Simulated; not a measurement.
Reaction (ligand exchange at a B–C bond): `BBC(C)=O` + NH₃ → `BBN` + `CC=O`

Program: an electronic-structure code. Geometries: PBE0-D4/def2-TZVP. ΔE: electronic, gas phase. CCSD(T)/CBS is the MP2 limit (def2-TZVPP, def2-QZVPP) plus CCSD(T) − MP2 in def2-TZVPP, frozen cores. This one scheme is used for every species. DFT in def2-TZVPP. B3LYP here is the variant with VWN-RPA as its local correlation; programs differ in this. HSE06 is defined as in plane-wave codes. One conformer a species, not always the lowest.

`BBC(C)=O`:

Z-matrix (Å, degrees):
```
C
C 1 1.492
H 1 1.094 2 109.6
H 1 1.091 2 110.7 3 121.7
H 1 1.094 2 109.4 3 -116.8
B 2 1.569 1 128.7 3 56.7
O 2 1.218 1 123.5 3 -122.9
B 6 1.634 2 123.8 1 91.9
H 6 1.201 2 114.4 1 -93.3
H 8 1.197 6 123.1 2 76.8
H 8 1.201 6 120.1 2 -103.3
```

NH₃:

```xyz
4

N     0.142    0.062    0.235
H     0.588    0.452   -0.586
H     0.073   -0.938    0.090
H    -0.803    0.425    0.261
```

`BBN`:

Z-matrix (Å, degrees):
```
B
B 1 1.664
H 1 1.201 2 122.2
H 1 1.201 2 122.2 3 173.8
N 2 1.391 1 129.0 3 93.1
H 2 1.210 1 114.9 3 -86.9
H 5 1.006 2 122.8 1 180.0
H 5 1.005 2 124.0 1 0.0
```

`CC=O`:

```xyz
7

C     0.628    0.145    0.047
C    -0.829   -0.177   -0.035
O    -1.642    0.114    0.798
H     1.209   -0.781   -0.004
H     0.856    0.683    0.966
H     0.917    0.743   -0.823
H    -1.139   -0.727   -0.951
```

| level | ΔE (kJ/mol) | difference from CCSD(T)/CBS |
| --- | --- | --- |
| LDA (SPW92) | -111.2 | 8.3 |
| PBE-D4 | -106.0 | 13.5 |
| BLYP-D4 | -109.0 | 10.5 |
| r2SCAN-D4 | -108.8 | 10.7 |
| B97M-V | -108.9 | 10.6 |
| B3LYP-D4 | -118.0 | 1.5 |
| r2SCAN0-D4 | -118.5 | 1.0 |
| HSE06-D4 | -116.7 | 2.8 |
| BHLYP-D4 | -126.5 | -7.0 |
| CAM-B3LYP-D4 | -125.0 | -5.5 |
| ωB97X-V | -121.7 | -2.2 |
| B2PLYP | -123.1 | -3.6 |
| PBE-QIDH | -124.0 | -4.5 |
| PBE | -108.7 | 10.8 |
| revPBE | -108.0 | 11.5 |
| BLYP | -114.0 | 5.5 |
| r2SCAN | -109.7 | 9.8 |
| PBE0 | -119.4 | 0.1 |
| B3LYP | -122.2 | -2.7 |
| r2SCANh | -114.0 | 5.5 |
| r2SCAN0 | -119.5 | 0.0 |
| HSE06 | -119.1 | 0.4 |
| BHLYP | -130.2 | -10.7 |
| LC-ωPBE | -125.9 | -6.4 |
| RPA@PBE/def2-TZVPP | -125.0 | -5.5 |
| HF/def2-SVP | -146.8 | -27.3 |
| MP2/def2-SVP | -145.3 | -25.8 |
| CCSD/def2-SVP | -144.8 | -25.3 |
| CCSD(T)/def2-SVP | -142.5 | -23.0 |
| HF/def2-TZVPP | -135.7 | -16.2 |
| MP2/def2-TZVPP | -125.6 | -6.1 |
| SCS-MP2/def2-TZVPP | -128.3 | -8.8 |
| CCSD/def2-TZVPP | -126.3 | -6.8 |
| CCSD(T)/def2-TZVPP | -123.0 | -3.5 |
| HF/def2-QZVPP | -135.6 | -16.1 |
| MP2/def2-QZVPP | -123.6 | -4.1 |
| SCS-MP2/def2-QZVPP | -126.4 | -6.9 |
| HF/CBS(def2) | -135.5 | -16.0 |
| MP2/CBS(def2) | -122.2 | -2.7 |
| CCSD/CBS(def2) | -122.9 | -3.4 |
| CCSD(T)/CBS | -119.5 | 0 |

Task: What do rigid-rotor, harmonic-oscillator terms from PBE0-D4/def2-TZVP frequencies (298.15 K, 1 bar) make of the CCSD(T)/CBS value? (An estimate is asked.)

Result: The calculation gave: ΔZPE = +7.3 kJ/mol, ΔH = -116.0 kJ/mol, ΔS = 4 J/(mol·K), ΔG = -117.2 kJ/mol.

Largest T1 diagnostic among the species: 0.019.

In def2-TZVPP, CCSD(T) changes the Hartree–Fock value by +12.8 kJ/mol (the triples alone add +3.3 kJ/mol) and MP2 changes it by +10.1 kJ/mol. At CCSD(T), def2-SVP lies −23.0 kJ/mol from the extrapolated value and def2-TZVPP −3.5 kJ/mol. From BLYP to BHLYP (50 % exact exchange), in def2-TZVPP and without D4, ΔE moves by −16.2 kJ/mol.

CCSD(T)/CBS has its own doubt, a few kJ/mol and more with outer-core shells, so smaller differences from it don't rank the levels.

Wall times of runs on species here (4 to 11 atoms): CCSD(T)/def2-SVP single point (4 runs), 0.51 to 7.5 s each; PBE0-D4/def2-TZVPP single point (4 runs), 0.46 to 3.9 s each; CAM-B3LYP-D4/def2-TZVPP single point (4 runs), 0.56 to 4.6 s each; wB97X-V/def2-TZVPP single point (4 runs), 1.9 to 12 s each; PBE0-D4/def2-TZVP relaxation (4 runs), 2.4 to 57 s each; PBE0-D4/def2-TZVP vibrational analysis (4 runs), 7.5 s to 3.7 min each. They ran on 2 to 4 threads of AMD EPYC 7R13 or Arm Neoverse V1. The hosts were shared, and the program was a development build.
